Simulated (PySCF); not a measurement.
Field gradients from PBE0/pcSseg-1 densities (PySCF, non-relativistic) at GFN2-xTB geometries, isolated species, one conformer each; χzz is the principal value of largest magnitude, with Q(14N) = 0.02044 b. GFN2-xTB bond lengths can be off by several hundredths of an ångström, more for odd bonds, and the gradients follow them. The small basis limits the accuracy of the gradients.

Problem. These 14N couplings (χzz in MHz, η) are listed in rising order: (-5.818, 0.52); (-5.384, 0.40); (-5.073, 0.36); (-4.849, 0.73); (-4.463, 0.62). Assign them to: the pyridine-type nitrogen of `ClC[SiH2]c1ncccn1`; N6 (pyridine-type nitrogen) in `[Cl:1][CH2:2][SiH2:3][c:4]1[cH:5][n:6][cH:7][cH:8][n:9]1`; the C=N nitrogen of `C=N[Si](Cl)(C#CC)N=C`; the silicon-bound nitrogen of `C[C@@H](N[SiH2][SiH2][SiH3])C(F)F`; the C=N nitrogen of `CCC/C(=N/[SiH3])[C@H](C)O`.

Solution. -5.818 MHz, η 0.52: N6 (pyridine-type nitrogen) in `[Cl:1][CH2:2][SiH2:3][c:4]1[cH:5][n:6][cH:7][cH:8][n:9]1`; -5.384 MHz, η 0.40: the pyridine-type nitrogen of `ClC[SiH2]c1ncccn1`; -5.073 MHz, η 0.36: the silicon-bound nitrogen of `C[C@@H](N[SiH2][SiH2][SiH3])C(F)F`; -4.849 MHz, η 0.73: the C=N nitrogen of `C=N[Si](Cl)(C#CC)N=C`; -4.463 MHz, η 0.62: the C=N nitrogen of `CCC/C(=N/[SiH3])[C@H](C)O`.

All sites together:

```tsv
nucleus	site	Vzz (au)	η	χzz (MHz)
14N	the pyridine-type nitrogen of ClC[SiH2]c1ncccn1	-1.121	0.40	-5.384
14N	N6 (pyridine-type nitrogen) in [Cl:1][CH2:2][SiH2:3][c:4]1[cH:5][n:6][cH:7][cH:8][n:9]1	-1.211	0.52	-5.818
14N	the C=N nitrogen of C=N[Si](Cl)(C#CC)N=C	-1.010	0.73	-4.849
14N	the silicon-bound nitrogen of C[C@@H](N[SiH2][SiH2][SiH3])C(F)F	-1.056	0.36	-5.073
14N	the C=N nitrogen of CCC/C(=N/[SiH3])[C@H](C)O	-0.929	0.62	-4.463
```

Timing: 5 timed runs behind this (PBE0/pcSseg-1 NMR shielding; inputs of 16 to 24 atoms) took 65 s to 2.1 min of wall time each (median 71 s), on one thread of Arm Neoverse N1. The hosts were shared with other jobs, which can slow a run.
